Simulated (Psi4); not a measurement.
Psi4 was given this input:
```
memory 2 GB

molecule {
0 2
  Si    0.22496068    1.95440188   -0.01027980
  Si    1.88800118    0.44842216    0.55798722
  Si    0.94515537   -1.67383499    0.29088219
  Si   -1.27426537   -1.42182704   -0.36648372
  Si   -1.75058991    0.86157224   -0.51971999
  H     0.07045402    3.07203494    0.93982683
  H     2.47985432    0.61277713    1.89442217
  H     3.04627284    0.62184605   -0.33380809
  H     1.70712927   -2.45744605   -0.68791237
  H     1.04860490   -2.46514999    1.52306830
  H    -1.53179502   -2.08967682   -1.64724305
  H    -2.18526124   -2.09795509    0.56523578
  H    -2.18131473    1.21542148   -1.88215708
  H    -2.91961163    1.22586879    0.29516486
}

set basis sto-3g
set reference uks

energy('pbe')
print_variables()
```

Question: Give the number of basis functions at the level PBE/STO-3G (Psi4).

Answer: 54

Question: What nuclear repulsion energy does PBE/STO-3G give?

Answer: 480.4118 Eh

Question: Estimate the <S^2> that PBE/STO-3G returns for this input.

Answer: 0.752

Question: Predict the total energy from PBE/STO-3G.

Answer: -39056.1187 eV

These values belong to the state on which the SCF converged, which isn't shown to be the lowest.
